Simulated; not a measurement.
Values are calculated unless marked as measured or tabulated.
Pu55+, 39 electrons, occupied as [Kr] 4d3 (the NIST ground configuration).

Level of theory: scalar-relativistic Kohn-Sham, r2SCAN, spin-polarised, spherical densities, finite nucleus; open shells are filled with parallel spins first (spin-orbit coupling, left out, can overturn this in heavy ions); meta-GGA in the generalised Kohn-Sham scheme; Fermi nuclear charge, rms radius 5.8948 fm (a radial shooting solver on a logarithmic mesh with Libxc functionals).

Energy parts (eV):
| part | energy |
|---|---|
| total | -741242.12 |
| kinetic | 889720.85 |
| electron-nucleus | -1760205.85 |
| Hartree | 139257.98 |
| exchange-correlation | -10015.10 |

Orbitals (lengths in bohr, moments of r in powers of bohr; <r^-3> diverges for s and p1/2; r(max) is where P^2 peaks):
orbital	occ.	eigenvalue (eV)	<r^4>	<r^2>	<r^-3>	r(max)
1s up	1	-125316.1	1.749e-07	0.0002464	-	0.007815
1s down	1	-125316.1	1.748e-07	0.0002464	-	0.007815
2s up	1	-26095.85	0.00002358	0.003663	-	0.04670
2s down	1	-26088.69	0.00002358	0.003662	-	0.04670
2p up	3	-22052.40	0.00002189	0.003310	52160	0.04014
2p down	3	-22046.34	0.00002189	0.003309	52180	0.04013
3s up	1	-8783.151	0.0007878	0.02293	-	0.1316
3s down	1	-8781.220	0.0007863	0.02291	-	0.1316
3p up	3	-7653.138	0.0009344	0.02456	13200	0.1345
3p down	3	-7650.636	0.0009316	0.02453	13200	0.1346
3d up	5	-6730.262	0.0007034	0.02029	1439	0.1099
3d down	5	-6724.969	0.0007021	0.02029	1437	0.1100
4s up	1	-4089.712	0.01159	0.09138	-	0.2805
4s down	1	-4072.903	0.01162	0.09148	-	0.2804
4p up	3	-3675.433	0.01439	0.1013	4437	0.2953
4p down	3	-3658.948	0.01445	0.1014	4425	0.2953
4d up	3	-3305.358	0.01474	0.1008	478.8	0.2900
4d down	0	-3288.622	0.01479	0.1009	479.1	0.2899

The highest occupied level is 4d up at -3305.4 eV. Summed over all electrons, <r^2> = 1.517 bohr^2, which gives a Langevin (diamagnetic) susceptibility term of -1.2 x 10^-6 cm^3/mol. Spin moment in Bohr magnetons: 3. For comparison, the ionisation energy in NIST's Atomic Spectra Database is 3366 eV (theoretical). In exact Kohn-Sham theory the highest level is minus the ionisation energy; the functional's error, spin-orbit coupling or QED terms that a run lacks, the filling of open shells and the uncertainty of a tabulated value can all part the two.

Timing: the run behind this needed 0.17 s of wall time on one thread (processor not recorded).
